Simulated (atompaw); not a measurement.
**Pseudopotential generation for Zr: PAW (atompaw), LDA (PW92), non-relativistic.**

zirconium, PAW, made with atompaw 4.2.0.5 (LDA (PW92), non-relativistic). Core [Ar] 3d10 4s2, reference 4p6 4d2 5s1.75 5p0.25. Waves: 5s (bound): rc 2.70 bohr; 5s channel at 1 Ry: rc 2.70 bohr; 4p (bound): rc 2.30 bohr; 5p (bound): rc 2.50 bohr; 4d (bound): rc 1.85 bohr; 4d channel at 0.05 Ry: rc 1.85 bohr. Local part: troulliermartins scheme with l = 3 at 0 Ry, radius 2.65 bohr. Core correction: smooth core density matched at 1.50 bohr. Augmentation charge: sinc compensation charge, radius 2.30 bohr; PAW radius 2.70 bohr; waves and projectors: modrrkj vanderbiltortho.

All-electron outer shells of the reference configuration (LDA (PW92), non-relativistic, ld1.x):

```json
{"shell": "4s", "level (eV)": "-52.52", "outermost node (bohr)": "0.56", "outermost maximum (bohr)": "1.10"}
{"shell": "4p", "level (eV)": "-32.59", "outermost node (bohr)": "0.57", "outermost maximum (bohr)": "1.19"}
{"shell": "5s", "level (eV)": "-4.60", "outermost node (bohr)": "1.50", "outermost maximum (bohr)": "3.19"}
{"shell": "4d", "level (eV)": "-4.36", "outermost node (bohr)": "0.58", "outermost maximum (bohr)": "1.59"}
{"shell": "5p", "level (eV)": "-1.74", "outermost node (bohr)": "1.71", "outermost maximum (bohr)": "4.15"}
```

Task: Is a potential produced?

Result: No. atompaw 4.2.0.5 stopped with "atompaw: The overlap operator has at least one negative eigenvalue!": the overlap operator built from these waves and projectors is not positive definite.

Run time: the atompaw run behind this lasted 0.48 s of wall time on one thread (processor not recorded).
